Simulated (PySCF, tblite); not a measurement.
Isomers of C5H7FSi, one GFN2-xTB conformer each. Single-point energies are computed at PBE0/pcSseg-1 (PySCF, gas phase, no added dispersion term), electronic only.

```json
{"SMILES": "C#C[Si@@H]1CC[C@@H]1F", "GFN2-xTB relative energy (kcal/mol)": "36.0"}
{"SMILES": "C#C[C@@H]1C[SiH2][C@@H]1F", "GFN2-xTB relative energy (kcal/mol)": "31.3"}
{"SMILES": "C#C[C@]1(F)CC[SiH2]1", "GFN2-xTB relative energy (kcal/mol)": "30.2"}
{"SMILES": "C#C[C@@H]1C[SiH2][C@H]1F", "GFN2-xTB relative energy (kcal/mol)": "29.1"}
{"SMILES": "CC1=C[SiH2]C=C1F", "GFN2-xTB relative energy (kcal/mol)": "0.0"}
{"SMILES": "C#C[Si@@H]1C[C@H]1CF", "GFN2-xTB relative energy (kcal/mol)": "52.5"}
{"SMILES": "C[Si@H]1C=CC(F)=C1", "GFN2-xTB relative energy (kcal/mol)": "9.8"}
{"SMILES": "FCC1=C[SiH2]C=C1", "GFN2-xTB relative energy (kcal/mol)": "7.3"}
```

Conformers: `[CH:1]#[C:2][Si@@H:3]1[CH2:4][CH2:5][C@@H:6]1[F:7]` with C2–Si3–C4–C5 -99°, Si3–C4–C5–C6 -13°, C4–C5–C6–F7 135°, C2–Si3–C6–C5 99°; `[CH:1]#[C:2][C@@H:3]1[CH2:4][SiH2:5][C@@H:6]1[F:7]` with C2–C3–C4–Si5 -102°, C3–C4–Si5–C6 -13°, C4–Si5–C6–F7 132°, C2–C3–C6–Si5 101°; `[CH:1]#[C:2][C@:3]1([F:4])[CH2:5][CH2:6][SiH2:7]1` with C2–C3–C5–C6 -109°, C3–C5–C6–Si7 -11°, C5–C6–Si7–C3 9°, C2–C3–Si7–C6 109°; `[CH:1]#[C:2][C@@H:3]1[CH2:4][SiH2:5][C@H:6]1[F:7]` with C2–C3–C4–Si5 -134°, C3–C4–Si5–C6 10°, C4–Si5–C6–F7 -126°, C2–C3–C6–Si5 134°; `[CH:1]#[C:2][Si@@H:3]1[CH2:4][C@H:5]1[CH2:6][F:7]` with C4–C5–C6–F7 157°; `[F:1][CH2:2][C:3]1=[CH:4][SiH2:5][CH:6]=[CH:7]1` with F1–C2–C3–C4 0°.

**Question.** What does PBE0/pcSseg-1 give for the same structures?

**Answer.** 
| SMILES | PBE0/pcSseg-1 E (Eh) | PBE0/pcSseg-1 (kcal/mol) | GFN2-xTB (kcal/mol) | point group |
| --- | --- | --- | --- | --- |
| C[Si@H]1C=CC(F)=C1 | -583.55762 | 0.0 | 9.8 | C1 |
| CC1=C[SiH2]C=C1F | -583.54944 | 5.1 | 0.0 | Cs |
| FCC1=C[SiH2]C=C1 | -583.53637 | 13.3 | 7.3 | Cs |
| C#C[Si@@H]1CC[C@@H]1F | -583.49188 | 41.3 | 36.0 | C1 |
| C#C[Si@@H]1C[C@H]1CF | -583.47575 | 51.4 | 52.5 | C1 |
| C#C[C@]1(F)CC[SiH2]1 | -583.47385 | 52.6 | 30.2 | C1 |
| C#C[C@@H]1C[SiH2][C@H]1F | -583.47357 | 52.7 | 29.1 | C1 |
| C#C[C@@H]1C[SiH2][C@@H]1F | -583.47097 | 54.4 | 31.3 | C1 |

GFN2-xTB puts CC1=C[SiH2]C=C1F lowest instead; measured from each level's own lowest isomer, the values differ by up to 23.6 kcal/mol (C#C[C@@H]1C[SiH2][C@H]1F: 29.1 against 52.7). As drawn, the lowest has a C=C bond outside aromatic rings, which the highest lacks; the highest has a four-membered ring and a C≡C bond, which the lowest lacks. Neighbours under 2.5 kcal/mol apart (C#C[Si@@H]1C[C@H]1CF and C#C[C@]1(F)CC[SiH2]1; C#C[C@]1(F)CC[SiH2]1 and C#C[C@@H]1C[SiH2][C@H]1F; C#C[C@@H]1C[SiH2][C@H]1F and C#C[C@@H]1C[SiH2][C@@H]1F) can change places with a better method, another conformer or zero-point energy. C#C[C@@H]1C[SiH2][C@H]1F and C#C[C@@H]1C[SiH2][C@@H]1F are stereoisomers, 1.7 kcal/mol apart in the conformers taken.

**Question.** Which frontier levels, dipoles and rotational constants go with these structures?

**Answer.** 
| SMILES | HOMO (eV, PBE0/pcSseg-1) | LUMO (eV) | dipole (D) | A, B, C (MHz) |
| --- | --- | --- | --- | --- |
| C[Si@H]1C=CC(F)=C1 | -6.77 | -1.54 | 2.03 | 4613, 1468, 1246 |
| CC1=C[SiH2]C=C1F | -6.71 | -1.42 | 1.31 | 3592, 1922, 1281 |
| FCC1=C[SiH2]C=C1 | -6.79 | -1.52 | 1.73 | 5050, 1372, 1100 |
| C#C[Si@@H]1CC[C@@H]1F | -7.63 | -0.55 | 1.73 | 3020, 1715, 1335 |
| C#C[Si@@H]1C[C@H]1CF | -6.92 | -0.50 | 1.90 | 4426, 1112, 988.2 |
| C#C[C@]1(F)CC[SiH2]1 | -7.35 | -0.32 | 2.29 | 3060, 1734, 1647 |
| C#C[C@@H]1C[SiH2][C@H]1F | -7.56 | -0.21 | 1.99 | 3335, 1651, 1226 |
| C#C[C@@H]1C[SiH2][C@@H]1F | -7.55 | -0.10 | 2.22 | 3098, 1914, 1459 |

**Question.** What happens when harmonic zero-point energies from GFN2-xTB frequencies are added?

**Answer.** 
```
                   SMILES  ZPE (kcal/mol)  electronic (kcal/mol)  with ZPE (kcal/mol)
       C[Si@H]1C=CC(F)=C1            63.3                    0.0                  0.0
         CC1=C[SiH2]C=C1F            62.1                    5.1                  4.0
         FCC1=C[SiH2]C=C1            62.1                   13.3                 12.2
    C#C[Si@@H]1CC[C@@H]1F            63.1                   41.3                 41.1
     C#C[Si@@H]1C[C@H]1CF            62.5                   51.4                 50.7
     C#C[C@]1(F)CC[SiH2]1            61.3                   52.6                 50.6
 C#C[C@@H]1C[SiH2][C@H]1F            61.5                   52.7                 50.9
C#C[C@@H]1C[SiH2][C@@H]1F            61.4                   54.4                 52.5
```

The zero-point energies span 2.0 kcal/mol. The lowest isomer stays, but the order above it changes.

**Question.** As an exercise, what shares would exp(−E/RT) give at 1000 K from these electronic energies alone (no entropy, no degeneracies)?

**Answer.** RT = 1.987 kcal/mol: C[Si@H]1C=CC(F)=C1 92.9 %, CC1=C[SiH2]C=C1F 7.0 %, FCC1=C[SiH2]C=C1 0.1 %, C#C[Si@@H]1CC[C@@H]1F under 0.1 %, C#C[Si@@H]1C[C@H]1CF under 0.1 %, C#C[C@]1(F)CC[SiH2]1 under 0.1 %, C#C[C@@H]1C[SiH2][C@H]1F under 0.1 %, C#C[C@@H]1C[SiH2][C@@H]1F under 0.1 %.

Wall time of the runs with 14 atoms in the input: PBE0/pcSseg-1 NMR shielding in PySCF (8 runs), 30 to 47 s each. They ran on one thread of Arm Neoverse N1 or Arm Neoverse V1. The hosts were shared with other jobs.
